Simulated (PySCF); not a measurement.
Highest occupied level (eV) of eight silicon and germanium compounds: PBE beside CAM-B3LYP, computed with PySCF for isolated molecules in the bases named; differences from unrounded values. The eight are the first of their class met in an unordered collection, after screening for sound electronic states; none was chosen by its value. Each molecule has one DFT geometry for both levels.

| molecule | basis | CAM-B3LYP | PBE | difference |
|---|---|---|---|---|
| CH₉ClOSi₃, SMILES [Si@H](Cl)([SiH3])O[SiH2]C | def2-TZVP | -9.24 | -6.72 | 2.52 |
| Ge(OH)2(SH)2 (GeH4O2S2), SMILES [OH][Ge]([SH])([OH])[SH] | def2-TZVP | -8.99 | -6.38 | 2.61 |
| C3H8OSi2, SMILES [Si@@H]1(O)CC=C[SiH2]1 | def2-TZVP | -8.59 | ___ | ___ |
| B(Cl)(Me)(SiH3) (CH6BClSi), SMILES [SiH3]B(Cl)C | def2-TZVP | -9.21 | -6.62 | 2.60 |
| C₂H₆F₂Si, SMILES F[Si@H](CF)C | def2-TZVP | -10.00 | -7.00 | 3.00 |
| C2H9FOSi2, SMILES O[Si@@H]([C@@H]([SiH3])C)F | def2-TZVP | -9.79 | ___ | ___ |
| C₂H₆F₂Si, SMILES C[C@@H](F)[SiH2]F | def2-TZVP | -9.90 | ___ | ___ |
| C2H4F2Si, SMILES C=C(F)[SiH2]F | def2-TZVP | -9.33 | -6.74 | 2.59 |

Problem. Some entries are withheld; supply them. (An estimate is asked for; the answer gives what the named calculation found.)

Solution. 
- C2H9FOSi2, SMILES O[Si@@H]([C@@H]([SiH3])C)F, PBE: -7.14
- C2H9FOSi2, SMILES O[Si@@H]([C@@H]([SiH3])C)F, difference: 2.65
- C3H8OSi2, SMILES [Si@@H]1(O)CC=C[SiH2]1, PBE: -6.13
- C3H8OSi2, SMILES [Si@@H]1(O)CC=C[SiH2]1, difference: 2.46
- C₂H₆F₂Si, SMILES C[C@@H](F)[SiH2]F, PBE: -6.98
- C₂H₆F₂Si, SMILES C[C@@H](F)[SiH2]F, difference: 2.92

PBE lies below CAM-B3LYP in 0 and above it in 8 of the eight; the mean signed difference is 2.67 and the largest 3.00 eV.
